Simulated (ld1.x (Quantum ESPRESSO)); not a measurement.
# As (Z = 33): PAW pseudisation with LDA (PZ), scalar-relativistic reference atom.

ld1.x (Quantum ESPRESSO) 7.5 input, shortened:

```
&input
   title='As', zed=33., rel=1, dft='PZ', iswitch=3,
   config='[Ar] 3d10 4s2 4p3'
 /
 &inputp
   pseudotype=3, lpaw=.true., tm=.true., lloc=-1, rcloc=1.92,
   nlcc=.true., new_core_ps=.true., rcore=1.10,
   which_augfun='PSQ', rmatch_augfun_nc=.true.
 /
6
4S  1  0   2.00   0.00  1.10  1.40  0.0
4S  1  0   0.00  -0.05  1.10  1.40  0.0
4P  2  1   3.00   0.00  2.10  2.25  0.0
4P  2  1   0.00  -0.05  2.10  2.25  0.0
3D  3  2  10.00   0.00  1.25  1.45  0.0
3D  3  2   0.00  -0.95  1.25  1.45  0.0
 &test
   configts(1)='3d10 4s2 4p3'
 /
```

All-electron outer shells of the reference configuration (LDA (PZ), scalar-relativistic, ld1.x):

```tsv
shell	level (eV)	outermost node (bohr)	outermost maximum (bohr)
3s	-189.50	0.25	0.52
3p	-133.41	0.22	0.52
3d	-40.89	–	0.47
4s	-14.70	0.73	1.61
4p	-5.35	0.78	1.97
```

Problem. Does the generator finish with these settings?

Solution. Yes, a potential is produced and its reference levels are reproduced.

Problem. Estimate the cutoffs (Ry, on a coarse ladder) from which the occupation-weighted sum of valence levels, in a spherical-Bessel basis at the reference potential, stays within 10 and 1 mRy of its value at 400 Ry.

Solution. 55 Ry and 90 Ry.

Problem. What does a ghost test show?

Solution. Ghost state, extra bound levels that the all-electron valence spectrum of the same l lacks: s at -170.4 eV. A true bound ghost makes a file unfit for plane-wave use.

Problem. Is the overlap operator S = 1 + Σ q|β⟩⟨β| positive definite (Bessel basis up to 400 Ry)?

Solution. Yes: its lowest eigenvalue is 0.09 (d channel).

Problem. Which valence shell sets the plane-wave cutoff?

Solution. 3d: its level needs 50 Ry to come within 1 mRy, against 25 Ry for 4s.

Its largest configuration-test error is -5.3 meV (3d10 4s2 4p1). Test run stopped at test 3 of 9 (negative rho).

The run behind this took 2 s of wall time on one thread (processor not recorded).
